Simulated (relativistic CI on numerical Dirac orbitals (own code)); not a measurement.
Line list: Electric-dipole lines, Ts¹⁰⁷⁺

Method of calculation: Dirac-Coulomb-Breit CI, KLI orbitals optimised for each configuration, model QED (radiative potential, 1s self-energy scaled to tabulated hydrogen-like ionisation energies up to Z = 110 and extrapolated), unscaled Slater integrals (own radial code, finite nucleus).

Configuration list (outside the closed core 1s2): 2s²2p⁶, 2s²2p⁵3s, 2s²2p⁵3p, 2s²2p⁵3d, 2s2p⁶3s, 2s²2p⁵4s, 2s²2p⁴3s², 2s²2p⁵4p, 2s²2p⁵4d, 2s2p⁶3p, 2s²2p⁵4f, 2s²2p⁴3s3p, 2s2p⁶3d, 2s²2p⁵5s, 2s²2p⁴3s3d, 2s²2p⁵5p, 2s²2p⁴3p², 2s²2p⁵5d, 2s²2p⁵5f, 2s²2p⁵5g, 2s²2p⁴3p3d, 2s²2p⁴3d², 2s2p⁵3s², 2s2p⁶4s, 2s2p⁵3s3p, 2s2p⁶4p, 2s2p⁶4d, 2s2p⁶4f, 2s2p⁵3s3d, 2s2p⁵3p², 2s2p⁵3p3d, 2s2p⁶5s, 2s2p⁶5p, 2s2p⁶5d, 2s2p⁶5f, 2s2p⁶5g. Levels of other configurations are missing.

| λ vac (nm) | Lower | Upper | A (s⁻¹) | log gf | S velocity/length |
| --- | --- | --- | --- | --- | --- |
| 0.04948 | 2s²2p⁵3s ³P°2 [2] | 2s²2p⁴3s3d ³D3 [154] | 5.68e+15 | 0.16 | 1.00 |
| 0.04963 | 2s²2p⁵3s ¹P°1 [3] | 2s²2p⁴3s3d ¹D2 [153] | 1.07e+16 | 0.30 | 1.00 |
| 0.04964 | 2s²2p⁵3s ³P°2 [2] | 2s²2p⁴3s3d ³P2 [151] | 1.16e+16 | 0.33 | 0.99 |
| 0.04965 | 2s²2p⁵3s ³P°2 [2] | 2s²2p⁴3s3d ³D3 [150] | 1.24e+16 | 0.51 | 1.00 |
| 0.04966 | 2s²2p⁵3p ³D2 [4] | 2s²2p⁴3p3d ³F°3 [164] | 1.23e+16 | 0.50 | 1.00 |
| 0.04995 | 2s²2p⁶ ¹S0 [1] | 2s²2p⁵3d ¹P°1 [17] | 1.87e+16 | 0.32 | 1.00 |
| 0.13989 | 2s²2p⁵3p ³D3 [6] | 2s²2p⁵4d ³F°4 [30] | 9.25e+14 | 0.39 | 1.00 |
| 0.14381 | 2s²2p⁵3d ³F°3 [11] | 2s²2p⁵4f ³G4 [34] | 1.91e+15 | 0.73 | 1.00 |
| 0.14408 | 2s²2p⁵3d ³D°2 [13] | 2s²2p⁵4f ³F3 [37] | 1.53e+15 | 0.52 | 0.99 |
| 0.15384 | 2s²2p⁵3d ³F°4 [14] | 2s²2p⁵4f ³G5 [38] | 1.89e+15 | 0.87 | 1.00 |
| 0.15407 | 2s²2p⁵3d ¹D°2 [15] | 2s²2p⁵4f ¹F3 [40] | 1.54e+15 | 0.58 | 0.99 |
| 0.15436 | 2s²2p⁵3d ³D°3 [16] | 2s²2p⁵4f ³F4 [41] | 1.68e+15 | 0.73 | 0.99 |
| 0.28667 | 2s²2p⁵3p ³D2 [4] | 2s²2p⁵3d ³F°3 [11] | 1.96e+14 | 0.23 | 1.01 |
| 0.28793 | 2s²2p⁵3s ³P°2 [2] | 2s²2p⁵3p ³D3 [6] | 2.55e+14 | 0.35 | 1.01 |
| 0.32829 | 2s²2p⁵4d ³F°4 [30] | 2s²2p⁵5f ³G5 [70] | 3.50e+14 | 0.79 | 1.00 |
| 0.33238 | 2s²2p⁵4f ³G4 [34] | 2s²2p⁵5g ³H°5 [74] | 5.78e+14 | 1.02 | 1.00 |
| 0.33286 | 2s²2p⁵4f ³F3 [37] | 2s²2p⁵5g ³G°4 [77] | 5.15e+14 | 0.89 | 1.00 |
| 0.34101 | 2s²2p⁵4f ³G5 [38] | 2s²2p⁵5g ³H°6 [78] | 5.78e+14 | 1.12 | 1.00 |
| 0.34137 | 2s²2p⁵4f ¹F3 [40] | 2s²2p⁵5g ¹G°4 [80] | 5.15e+14 | 0.91 | 1.00 |
| 0.34150 | 2s²2p⁵4f ³F4 [41] | 2s²2p⁵5g ³G°5 [81] | 5.39e+14 | 1.02 | 1.00 |

Terms are leading LS components. Brackets give the number of a level in order of energy, since labels repeat. The list gives strong lines, with weight on those to low levels, among the lowest 193 of 838 levels, so that lines to higher ones, which can be the strongest, are missing. Levels whose partners in the same complex of configurations lie outside the list can be far off, and so can their lines. Rates are taken at the computed energies, electric ones in the length gauge. A velocity-to-length ratio far from 1 marks an uncertain rate.

At this charge energies of transitions that change n are usually good to better than 1 %, and those within a shell (Δn = 0) to a few per cent.

LS names give the leading component of a level, which can be under half, so a name can repeat, a term be missing and a line seem to break the LS rules.

Run time: the run behind this needed 4.9 s (wall time) on one thread (processor not recorded).
